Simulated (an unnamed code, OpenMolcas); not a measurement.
**Errors in the dipole moment**

10 molecules with two or more fluorines; the dipole moment in D, computed less measured. Shapes, held fixed at every level: PBE0-D4/def2-TZVP. No vibrational averaging. Dipoles are compared by magnitude; molecules under 1 D, whose direction can flip, are left out. Programs: unnamed code, OpenMolcas 26.06. Measured values: NIST CCCBDB.

Levels: A = PBE-D4/def2-TZVPP; B = B3LYP/6-31G* (spherical functions); C = B3LYP-D4/def2-TZVPP; D = wB97M-V/def2-TZVPP.

```
                     molecule  measured      A      B      C      D
             SF2 (SMILES FSF)      1.05  -0.15  +0.09  +0.07  +0.10
   AsF3 (arsenic trifluoride)      2.59  -0.32  -0.32  -0.06  -0.06
 PF3 (phosphorus trifluoride)      1.03  -0.19  -0.06  +0.02  +0.04
      CH2F2 (difluoromethane)      1.97  -0.25  -0.28  -0.10  -0.11
    SO2F2 (sulfuryl fluoride)      1.12  -0.01  +0.06  +0.01  +0.04
C2F3N (cyanotrifluoromethane)      1.33  +0.15  +0.14  +0.07  +0.07
 C2H2F2 (vinylidene fluoride)      1.38  -0.39  -0.43  -0.21  -0.24
    C2HF3 (trifluoroethylene)      1.40  -0.31  -0.29  -0.17  -0.18
    C2H3F3 (SMILES CC(F)(F)F)      2.32  -0.18  -0.31  -0.03  -0.04
  C2H4F2 (1,1-difluoroethane)      2.27  -0.22  -0.33  -0.07  -0.08
```

Q: Sum up the errors.

A: 
```
                             level                    kind  mean error  mean absolute error  worst case
                 PBE-D4/def2-TZVPP                     GGA      -0.187                0.217      C2H2F2
B3LYP/6-31G* (spherical functions)           global hybrid      -0.173                0.231      C2H2F2
               B3LYP-D4/def2-TZVPP           global hybrid      -0.047                0.081      C2H2F2
                wB97M-V/def2-TZVPP  range-separated hybrid      -0.046                0.096      C2H2F2
```

On this set B3LYP-D4/def2-TZVPP has the smallest mean absolute error and B3LYP/6-31G* (spherical functions) the largest. PBE-D4/def2-TZVPP is too low in 9 of 10; B3LYP/6-31G* (spherical functions) is too low in 7 of 10. The levels differ in basis as well as in method. The tabulated values of C2F3N, C2HF3 are in doubt (older tables, estimates, or at odds with other calculations) and kept here. Over the 8 molecules whose values aren't doubted the mean absolute errors are A 0.214; B 0.235; C 0.071; D 0.089. The smallest two are near a tie. The largest two are near a tie. Relativity is left out for As. The set is small.

Wall times: PBE-D4/def2-TZVPP single point in the unnamed code (10 runs, 3 to 8 atoms), 0.5 to 2.6 s each on 2 to 4 threads; B3LYP-D4/def2-TZVPP single point in the unnamed code (10 runs, 3 to 8 atoms), 0.55 to 3.7 s each on 2 to 4 threads; wB97M-V/def2-TZVPP single point in the unnamed code (10 runs, 3 to 8 atoms), 1.1 to 9 s each on 2 to 4 threads; PBE0-D4/def2-TZVP vibrational analysis in the unnamed code (10 runs, 3 to 8 atoms), 2.9 to 87 s each on 2 to 4 threads. They ran on various AMD EPYC, Arm Neoverse and Intel Xeon processors (where recorded). Some hosts were shared with other jobs. The unnamed code was a development build.
